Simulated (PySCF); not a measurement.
A species of formula C5H16Si2 has this rotational fingerprint, computed with PBE0/pcSseg-1 in PySCF (dipole) on a GFN2-xTB geometry, gas phase:

| Quantity | Value |
| --- | --- |
| Rotational constants | A = 2960, B = 802.4, C = 703.7 MHz |
| Dipole components | \|μa\| = 0.00 D, \|μb\| = 0.04 D, \|μc\| = 0.50 D |
| Inertial defect | -82.31 u·Å² |
| κ | -0.91 |

Question: Which structure is it? (One computed conformer of each.)
A. `CC(C)(C)C([SiH3])[SiH3]`
B. `[CH3:1][SiH2:2][CH2:3][C:4]([CH3:5])([CH3:6])[SiH3:7]` with C1–Si2–C3–C4 176°, Si2–C3–C4–C5 54°
C. `[CH3:1][C:2]([CH3:3])([SiH3:4])[CH2:5][CH2:6][SiH3:7]` with C1–C2–C5–C6 60°, C2–C5–C6–Si7 180°
D. `[CH3:1][C:2]([CH3:3])([CH3:4])[SiH2:5][CH2:6][SiH3:7]` with C2–Si5–C6–Si7 180°
E. `[CH3:1][CH2:2][CH:3]([CH2:4][SiH3:5])[CH2:6][SiH3:7]` with C1–C2–C3–C4 -64°, C2–C3–C4–Si5 -59°, C2–C3–C6–Si7 56°

Answer: E. It is CCC(C[SiH3])C[SiH3], a near-prolate asymmetric top. The candidates at the same level (rigid rotor, commonest isotopes):

```json
{"SMILES": "C[SiH2]CC(C)(C)[SiH3]", "A (MHz)": "2587", "B (MHz)": "928.7", "C (MHz)": "852.8", "μa (D)": "0.17", "μb (D)": "0.81", "μc (D)": "0.40", "Δ (u·Å²)": "-146.96", "point group": "C1", "rotor": "near-prolate asymmetric top"}
{"SMILES": "CC(C)([SiH3])CC[SiH3]", "A (MHz)": "3020", "B (MHz)": "757.3", "C (MHz)": "710.6", "μa (D)": "0.12", "μb (D)": "0.77", "μc (D)": "0.00", "Δ (u·Å²)": "-123.58", "point group": "Cs", "rotor": "near-prolate asymmetric top"}
{"SMILES": "CC(C)(C)[SiH2]C[SiH3]", "A (MHz)": "3577", "B (MHz)": "741.9", "C (MHz)": "723.0", "μa (D)": "0.70", "μb (D)": "0.77", "μc (D)": "0.00", "Δ (u·Å²)": "-123.42", "point group": "Cs", "rotor": "near-prolate asymmetric top"}
{"SMILES": "CC(C)(C)C([SiH3])[SiH3]", "A (MHz)": "1828", "B (MHz)": "1506", "C (MHz)": "1036", "μa (D)": "1.10", "μb (D)": "0.05", "μc (D)": "0.26", "Δ (u·Å²)": "-124.11", "point group": "C1", "rotor": "asymmetric top"}
{"SMILES": "CCC(C[SiH3])C[SiH3]", "A (MHz)": "2960", "B (MHz)": "802.4", "C (MHz)": "703.7", "μa (D)": "0.00", "μb (D)": "0.04", "μc (D)": "0.50", "Δ (u·Å²)": "-82.31", "point group": "near Cs", "rotor": "near-prolate asymmetric top"}
```

`C[SiH2]CC(C)(C)[SiH3]` has C 21 % too high; `CC(C)(C)C([SiH3])[SiH3]` has B 88 % too high; `CC(C)(C)[SiH2]C[SiH3]` has A 21 % too high; `CC(C)([SiH3])CC[SiH3]` has B 6 % too low. No structure here is proved a minimum.

Cost: 5 timed runs behind this (PBE0/pcSseg-1 NMR shielding; inputs of 23 atoms) took 33 s to 2.3 min of wall time each (median 67 s), on one thread of various Arm Neoverse and Intel Xeon processors. The hosts were shared with other jobs.
